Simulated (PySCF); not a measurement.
# Electron correlation in Tl (thallium, neutral)

[Xe] 4f14 5d10 6s2 7s1, 2S determinant (an excited configuration). Calculation: PySCF 2.14, in aug-cc-pVTZ-DK3 (9s8p6d3f, 84 functions); the spin-free X2C one-electron Hamiltonian (Gaussian nucleus). Frozen: [Xe] 4f14 5d10; 3 electrons correlated.

| level | correlation energy (mhartree) |
| --- | --- |
| CCSD | -32.56 |
| (T) | -0.45 |
| CCSD(T) | -33.01 |

Diagnostics: T1 = 0.012, D1 = 0.0283, largest double amplitude 0.060.

Q: Is a single reference adequate?

A: Yes, within this model without spin-orbit coupling: T1 lies below 0.03 and no double amplitude reaches 0.07.
